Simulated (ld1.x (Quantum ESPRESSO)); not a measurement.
## Pseudopotential generation for bromine: RRKJ, LDA (PZ), scalar-relativistic.

Br, norm-conserving RRKJ (Kleinman–Bylander form), made with ld1.x (Quantum ESPRESSO) 7.5 (LDA (PZ), scalar-relativistic). Core [Ar] 3d10, reference 4s2 4p5. Waves: 4s (bound): rc 1.10 bohr; 4p (bound): rc 1.20 bohr; 4d channel at -0.2 Ry: rc 0.90 bohr. Local part: all-electron potential smoothed inside 1.20 bohr (lloc = -2). Core correction: none.

(1) Is a potential produced?

## Answers

(1) No. ld1.x (Quantum ESPRESSO) 7.5 stopped with "compute_chi: n is too large": the Bessel-function wave could not be built (negative determinant in compute_phi), and the routine for χ then failed on it.

Cost: the run behind this lasted 0.11 s of wall time on one thread (processor not recorded).
